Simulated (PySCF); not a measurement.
The PySCF input:
```python
from pyscf import gto, scf, dft, solvent

mol = gto.Mole()
mol.atom = '''
    C     0.01269615    0.41171885   -0.01137087
    C     1.19873388   -0.11100266   -0.02785296
    F    -1.19104254   -0.12604551    0.03401395
    H     1.37985501   -1.18518672   -0.00369633
    H     2.07094770    0.51529918   -0.06708620
'''
mol.basis = 'cc-pvdz'
mol.spin = 1
mol.verbose = 4
mol.build()

mf = dft.UKS(mol)
mf.xc = 'pbe0'
mf = mf.PCM()
mf.with_solvent.method = 'IEF-PCM'
mf.with_solvent.eps = 35.688
mf.kernel()
```

Question: What does this run give for the <S^2>, total energy, HOMO energy, number of basis functions?

Answer: 
```
Property                         Result
-------------------------  ------------
<S^2>                             0.763
total energy               -176.9580 Eh
HOMO energy                    -7.48 eV
number of basis functions            52
```

These values belong to the state on which the SCF converged, which isn't shown to be the lowest.
